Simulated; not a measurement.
Gas-phase electronic energies from the program, PBE0-D4/def2-TZVP geometries. CBS: MP2 limit from def2 TZ/QZ plus the TZ coupled-cluster correction, frozen cores. This one scheme is used for every species. Functionals use def2-TZVPP. B3LYP here is the variant with VWN-RPA as its local correlation; programs differ in this. One conformer a species, not always the lowest.

Consider the hydrogenolysis of a C–S bond: `OC(F)([SiH3])S` + H₂ → `OC(F)[SiH3]` + H₂S.

```json
{"level": "PBE-D4", "ΔE (kcal/mol)": "-10.6", "difference from CCSD(T)/CBS": "2.4"}
{"level": "r2SCAN-D4", "ΔE (kcal/mol)": "-11.2", "difference from CCSD(T)/CBS": "1.8"}
{"level": "PBE0-D4", "ΔE (kcal/mol)": "-12.7", "difference from CCSD(T)/CBS": "0.3"}
{"level": "B3LYP-D4", "ΔE (kcal/mol)": "-13.0", "difference from CCSD(T)/CBS": "0.0"}
{"level": "ωB97X-V", "ΔE (kcal/mol)": "-13.4", "difference from CCSD(T)/CBS": "-0.4"}
{"level": "ωB97M-V", "ΔE (kcal/mol)": "-12.9", "difference from CCSD(T)/CBS": "0.1"}
{"level": "B2PLYP", "ΔE (kcal/mol)": "-14.7", "difference from CCSD(T)/CBS": "-1.7"}
{"level": "PBE", "ΔE (kcal/mol)": "-12.5", "difference from CCSD(T)/CBS": "0.5"}
{"level": "r2SCAN", "ΔE (kcal/mol)": "-11.6", "difference from CCSD(T)/CBS": "1.4"}
{"level": "PBE0", "ΔE (kcal/mol)": "-14.4", "difference from CCSD(T)/CBS": "-1.4"}
{"level": "B3LYP", "ΔE (kcal/mol)": "-16.1", "difference from CCSD(T)/CBS": "-3.1"}
{"level": "HF/def2-TZVPP", "ΔE (kcal/mol)": "-21.3", "difference from CCSD(T)/CBS": "-8.3"}
{"level": "MP2/def2-TZVPP", "ΔE (kcal/mol)": "-12.3", "difference from CCSD(T)/CBS": "0.7"}
{"level": "SCS-MP2/def2-TZVPP", "ΔE (kcal/mol)": "-14.0", "difference from CCSD(T)/CBS": "-1.0"}
{"level": "CCSD/def2-TZVPP", "ΔE (kcal/mol)": "-16.0", "difference from CCSD(T)/CBS": "-3.0"}
{"level": "CCSD(T)/def2-TZVPP", "ΔE (kcal/mol)": "-14.0", "difference from CCSD(T)/CBS": "-1.0"}
{"level": "HF/def2-QZVPP", "ΔE (kcal/mol)": "-21.5", "difference from CCSD(T)/CBS": "-8.5"}
{"level": "MP2/def2-QZVPP", "ΔE (kcal/mol)": "-11.7", "difference from CCSD(T)/CBS": "1.3"}
{"level": "SCS-MP2/def2-QZVPP", "ΔE (kcal/mol)": "-13.6", "difference from CCSD(T)/CBS": "-0.6"}
{"level": "HF/CBS(def2)", "ΔE (kcal/mol)": "-21.5", "difference from CCSD(T)/CBS": "-8.5"}
{"level": "MP2/CBS(def2)", "ΔE (kcal/mol)": "-11.3", "difference from CCSD(T)/CBS": "1.7"}
{"level": "CCSD/CBS(def2)", "ΔE (kcal/mol)": "-15.0", "difference from CCSD(T)/CBS": "-2.0"}
{"level": "CCSD(T)/CBS", "ΔE (kcal/mol)": "-13.0", "difference from CCSD(T)/CBS": "0"}
```

Largest T1 diagnostic among the species: 0.013.

In def2-TZVPP, CCSD(T) changes the Hartree–Fock value by +7.4 kcal/mol (the triples alone add +2.0 kcal/mol) and MP2 changes it by +9.1 kcal/mol. From PBE to PBE0 (25 % exact exchange), in def2-TZVPP and without D4, ΔE moves by −1.9 kcal/mol.

CCSD(T)/CBS has its own doubt, a few kJ/mol and more with outer-core shells, so smaller differences from it don't rank the levels.

Wall times of runs on species here (2 to 10 atoms): B97M-V/def2-TZVPP single point (3 runs), 0.15 to 11 s each on 2 threads; PBE0-D4/def2-TZVPP single point (4 runs), 0.05 to 3.3 s each on 2 to 4 threads; r2SCAN-D4/def2-TZVPP single point (4 runs), 0.2 to 6 s each on 2 to 4 threads; CCSD(T)/def2-QZVPP single point (2 runs), 0.15 to 8 s each on 2 threads; PBE0-D4/def2-TZVP relaxation (4 runs), 0.15 to 28 s each on 2 to 4 threads; CCSD(T)/def2-TZVPP single point (4 runs), 0.1 s to 2 min each on 2 to 4 threads. They ran on Arm Neoverse V1 or Arm Neoverse V2 (where recorded). Some hosts were shared with other jobs. The program was a development build.
